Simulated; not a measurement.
Relaxation of isotetrasilane (intended: SMILES [SiH3][SiH]([SiH3])[SiH3]; every atom displaced at random, sigma 0.20 A). Method: PBE0/def2-TZVP, restricted as run.

Input:
```yaml
crystal:
  periodic: [false, false, false]
  atoms:
    - { symbol: Si, position_ang: [0.1892, 2.0081, -0.48] }
    - { symbol: Si, position_ang: [0.0214, 0.3231, 0.4629] }
    - { symbol: Si, position_ang: [1.8601, -1.137, 0.0895] }
    - { symbol: Si, position_ang: [-2.0313, -1.2563, 0.1978] }
    - { symbol: H, position_ang: [1.4549, 2.9144, -0.8976] }
    - { symbol: H, position_ang: [-0.0002, 1.7741, -1.973] }
    - { symbol: H, position_ang: [-1.3064, 3.1761, -0.2063] }
    - { symbol: H, position_ang: [0.0988, 0.6155, 1.7365] }
    - { symbol: H, position_ang: [3.1477, -0.5653, 0.1244] }
    - { symbol: H, position_ang: [2.0204, -1.6599, -1.1517] }
    - { symbol: H, position_ang: [2.0455, -2.1927, 1.024] }
    - { symbol: H, position_ang: [-1.8207, -1.8938, 1.1179] }
    - { symbol: H, position_ang: [-3.3381, -0.461, 0.8706] }
    - { symbol: H, position_ang: [-2.3414, -1.6453, -0.9149] }
basis:
  gaussian: { orbitals: def2-TZVP }
hamiltonian:
  xc: pbe0
magnetization:
  spin_polarized: false
relax:
  f_tol: 0.004
  max_steps: 150
  escape_saddle: false
```

Output:

```
[...]
relax step   3: F+E_penalty+E_count = -31660.41835643 eV  Δ(F+E_penalty+E_count) = -1.818e0 eV  max|allowed force component| = 1.024e0 eV/Å  Δτ_max = 0.1928 Å  (27 SCF iters, accepted)
these checks for a lower state are left out or cut short: starts, cluster_reference, orbital_swaps, neighbouring_geometries, increment
integrals: 0.16 GiB planned
1512 factors; their error is unknown
mean field: 1.36 GiB planned
mean field evaluation 32: about -31660.3687 eV, gradient 7.1e0 eV
mean field -31660.63697250 eV, -1163.5069483889 hartree, gradient 8.1e-6 eV, S^2 0.000000; 0 other end points of the search recorded, 0 dependent functions left out
the calculation of the forces begins
reference -31660.63701788 eV, -1163.5069500564 hartree; 33, 33 occupied and 175, 175 virtual orbitals, 1512 factors
relax step   4: F+E_penalty+E_count = -31660.63697250 eV  Δ(F+E_penalty+E_count) = -2.186e-1 eV  max|allowed force component| = 4.000e-1 eV/Å  Δτ_max = 0.1999 Å  (26 SCF iters, accepted)
these checks for a lower state are left out or cut short: starts, cluster_reference, orbital_swaps, neighbouring_geometries, increment
integrals: 0.16 GiB planned
1512 factors; their error is unknown
mean field: 1.36 GiB planned
mean field -31660.65786250 eV, -1163.5077160824 hartree, gradient 1.4e-5 eV, S^2 0.000000; 0 other end points of the search recorded, 0 dependent functions left out
the calculation of the forces begins
reference -31660.65790791 eV, -1163.5077177511 hartree; 33, 33 occupied and 175, 175 virtual orbitals, 1512 factors
relax step   5: F+E_penalty+E_count = -31660.65786250 eV  Δ(F+E_penalty+E_count) = -2.089e-2 eV  max|allowed force component| = 2.217e-2 eV/Å  Δτ_max = 0.0741 Å  (26 SCF iters, accepted)
these checks for a lower state are left out or cut short: starts, cluster_reference, orbital_swaps, neighbouring_geometries, increment
integrals: 0.16 GiB planned
1512 factors; their error is unknown
mean field: 1.36 GiB planned
mean field -31660.65878844 eV, -1163.5077501097 hartree, gradient 8.8e-5 eV, S^2 0.000000; 0 other end points of the search recorded, 0 dependent functions left out
the calculation of the forces begins
reference -31660.65883390 eV, -1163.5077517805 hartree; 33, 33 occupied and 175, 175 virtual orbitals, 1512 factors
relax step   6: F+E_penalty+E_count = -31660.65878844 eV  Δ(F+E_penalty+E_count) = -9.259e-4 eV  max|allowed force component| = 3.297e-3 eV/Å  Δτ_max = 0.0310 Å  (24 SCF iters, accepted)
these checks for a lower state are left out or cut short: starts, cluster_reference, orbital_swaps, neighbouring_geometries, increment
integrals: 0.16 GiB planned
1512 factors; their error is unknown
mean field: 1.36 GiB planned
mean field -31660.65921494 eV, -1163.5077657835 hartree, gradient 8.9e-5 eV, S^2 0.000000; 0 other end points of the search recorded, 0 dependent functions left out
the calculation of the forces begins
reference -31660.65926051 eV, -1163.5077674580 hartree; 33, 33 occupied and 175, 175 virtual orbitals, 1512 factors
relax step   7: F+E_penalty+E_count = -31660.65921494 eV  Δ(F+E_penalty+E_count) = -4.265e-4 eV  max|allowed force component| = 2.032e-2 eV/Å  Δτ_max = 0.0434 Å  (24 SCF iters, accepted)
these checks for a lower state are left out or cut short: starts, cluster_reference, orbital_swaps, neighbouring_geometries, increment
integrals: 0.16 GiB planned
1512 factors; their error is unknown
mean field: 1.36 GiB planned
mean field -31660.65932980 eV, -1163.5077700046 hartree, gradient 8.8e-5 eV, S^2 0.000000; 0 other end points of the search recorded, 0 dependent functions left out
the calculation of the forces begins
reference -31660.65937541 eV, -1163.5077716808 hartree; 33, 33 occupied and 175, 175 virtual orbitals, 1512 factors
relax step   8: F+E_penalty+E_count = -31660.65932980 eV  Δ(F+E_penalty+E_count) = -1.149e-4 eV  max|allowed force component| = 2.032e-2 eV/Å  Δτ_max = 0.0220 Å  (23 SCF iters, accepted)
these checks for a lower state are left out or cut short: starts, cluster_reference, orbital_swaps, neighbouring_geometries, increment
integrals: 0.16 GiB planned
1512 factors; their error is unknown
mean field: 1.36 GiB planned
mean field evaluation 64: about -31660.6594 eV, gradient 2.8e-5 eV
mean field -31660.65940842 eV, -1163.5077728936 hartree, gradient 8.8e-5 eV, S^2 0.000000; 0 other end points of the search recorded, 0 dependent functions left out
the calculation of the forces begins
reference -31660.65945406 eV, -1163.5077745710 hartree; 33, 33 occupied and 175, 175 virtual orbitals, 1512 factors
relax step   9: F+E_penalty+E_count = -31660.65940842 eV  Δ(F+E_penalty+E_count) = -7.861e-5 eV  max|allowed force component| = 1.378e-2 eV/Å  Δτ_max = 0.0138 Å  (24 SCF iters, accepted)
these checks for a lower state are left out or cut short: starts, cluster_reference, orbital_swaps, neighbouring_geometries, increment
integrals: 0.16 GiB planned
1512 factors; their error is unknown
mean field: 1.36 GiB planned
mean field -31660.65945391 eV, -1163.5077745653 hartree, gradient 6.6e-6 eV, S^2 0.000000; 0 other end points of the search recorded, 0 dependent functions left out
the calculation of the forces begins
reference -31660.65949955 eV, -1163.5077762426 hartree; 33, 33 occupied and 175, 175 virtual orbitals, 1512 factors
relax step  10: F+E_penalty+E_count = -31660.65945391 eV  Δ(F+E_penalty+E_count) = -4.549e-5 eV  max|allowed force component| = 7.896e-3 eV/Å  Δτ_max = 0.0044 Å  (22 SCF iters, accepted)
these checks for a lower state are left out or cut short: starts, cluster_reference, orbital_swaps, neighbouring_geometries, increment
integrals: 0.16 GiB planned
1512 factors; their error is unknown
mean field: 1.36 GiB planned
mean field -31660.65947969 eV, -1163.5077755129 hartree, gradient 7.2e-6 eV, S^2 0.000000; 0 other end points of the search recorded, 0 dependent functions left out
the calculation of the forces begins
reference -31660.65952533 eV, -1163.5077771901 hartree; 33, 33 occupied and 175, 175 virtual orbitals, 1512 factors
relax step  11: F+E_penalty+E_count = -31660.65947969 eV  Δ(F+E_penalty+E_count) = -2.579e-5 eV  max|allowed force component| = 9.153e-4 eV/Å  Δτ_max = 0.0052 Å  (22 SCF iters, accepted)
these checks for a lower state are left out or cut short: starts, cluster_reference, orbital_swaps, neighbouring_geometries, increment
integrals: 0.16 GiB planned
1512 factors; their error is unknown
mean field: 1.36 GiB planned
mean field -31660.65948443 eV, -1163.5077756872 hartree, gradient 1.0e-5 eV, S^2 0.000000; 0 other end points of the search recorded, 0 dependent functions left out
the calculation of the forces begins
reference -31660.65953008 eV, -1163.5077773645 hartree; 33, 33 occupied and 175, 175 virtual orbitals, 1512 factors
relax step  12: F+E_penalty+E_count = -31660.65948443 eV  Δ(F+E_penalty+E_count) = -4.741e-6 eV  max|allowed force component| = 2.044e-3 eV/Å  Δτ_max = 0.0052 Å  (21 SCF iters, accepted)
integrals: 0.16 GiB planned
1512 factors; their error is unknown
mean field: 1.36 GiB planned
mean field evaluation 96: about -31660.6595 eV, gradient 8.4e-4 eV
mean field -31660.65948443 eV, -1163.5077756872 hartree, gradient 1.1e-5 eV, S^2 0.000000; 1 other end points of the search recorded, 0 dependent functions left out
the calculation of the forces begins
reference -31660.65953008 eV, -1163.5077773645 hartree; 33, 33 occupied and 175, 175 virtual orbitals, 1512 factors
Total energy: -31660.65953008 eV, -1163.5077773645 hartree
Atom 0 at     0.004713     2.088761    -0.752751 Å, force    -0.002044    -0.000475     0.001709 eV/Å
Atom 1 at     0.053432     0.189233     0.615205 Å, force     0.000097     0.000722     0.000302 eV/Å
Atom 2 at     1.899548    -1.147585     0.080137 Å, force    -0.000463    -0.000713    -0.000409 eV/Å
Atom 3 at    -1.929927    -1.032146     0.377579 Å, force     0.001083     0.000275    -0.001185 eV/Å
Atom 4 at     1.253765     2.881438    -0.594671 Å, force     0.001967     0.001255     0.000069 eV/Å
Atom 5 at    -0.117945     1.676454    -2.177053 Å, force    -0.000062    -0.000698    -0.001216 eV/Å
Atom 6 at    -1.155628     2.954060    -0.408238 Å, force    -0.000170     0.000238    -0.000169 eV/Å
Atom 7 at     0.177317     0.627506     2.037349 Å, force    -0.000237     0.000470    -0.000015 eV/Å
Atom 8 at     3.165866    -0.383355     0.241958 Å, force     0.000044     0.000423     0.000189 eV/Å
Atom 9 at     1.796275    -1.599765    -1.333617 Å, force     0.000190    -0.000198    -0.000567 eV/Å
Atom 10 at     1.951281    -2.347133     0.958840 Å, force     0.000145    -0.000763     0.000349 eV/Å
Atom 11 at    -1.915469    -2.233289     1.255430 Å, force     0.000105    -0.001167     0.001074 eV/Å
Atom 12 at    -3.107424    -0.195453     0.734129 Å, force    -0.000610     0.000645     0.000277 eV/Å
Atom 13 at    -2.075903    -1.478726    -1.034197 Å, force    -0.000045    -0.000013    -0.000408 eV/Å
Dipole moment:     0.002056     0.007331     0.024074 e Å
```

Vibrations at the relaxed geometry, end of the output:

```
Atom 6 at    -1.155628     2.954060    -0.408238 Å, force    -0.000202     0.000212    -0.000166 eV/Å
Atom 7 at     0.177317     0.627506     2.037349 Å, force    -0.000230     0.000459    -0.000023 eV/Å
Atom 8 at     3.165866    -0.383355     0.241958 Å, force     0.000025     0.000439     0.000221 eV/Å
Atom 9 at     1.796275    -1.599765    -1.333617 Å, force     0.000213    -0.000180    -0.000556 eV/Å
Atom 10 at     1.951281    -2.347133     0.958840 Å, force     0.000137    -0.000735     0.000339 eV/Å
Atom 11 at    -1.915469    -2.233289     1.255430 Å, force     0.000135    -0.001137     0.001084 eV/Å
Atom 12 at    -3.107424    -0.195453     0.734129 Å, force    -0.000626     0.000651     0.000269 eV/Å
Atom 13 at    -2.075903    -1.478727    -1.034196 Å, force    -0.000003    -0.000044    -0.000389 eV/Å
Dipole moment:     0.002052     0.007330     0.024079 e Å
Vibrations: 73.89 83.49 83.63 91.75 92.21 107.04 346.35 420.57 420.69 447.38 447.44 457.09 565.03 566.96 566.99 698.30 698.34 860.62 860.64 900.32 932.80 936.34 936.38 939.51 939.55 941.87 2186.03 2211.43 2211.52 2216.42 2222.64 2223.34 2223.44 2225.36 2225.38 2228.25 cm⁻¹, zero-point energy 2.268227 eV
```

Outcome: the intended bonds are there; minimum. Bonds are judged by distance (1.2 times the sum of covalent radii, 1.32 for bridging hydrogen, 1.5 where pieces are held stiffly; atoms across a flat four-ring of two O, N, S or halogen bridges, and doubly bridged s-block atoms, are not joined).
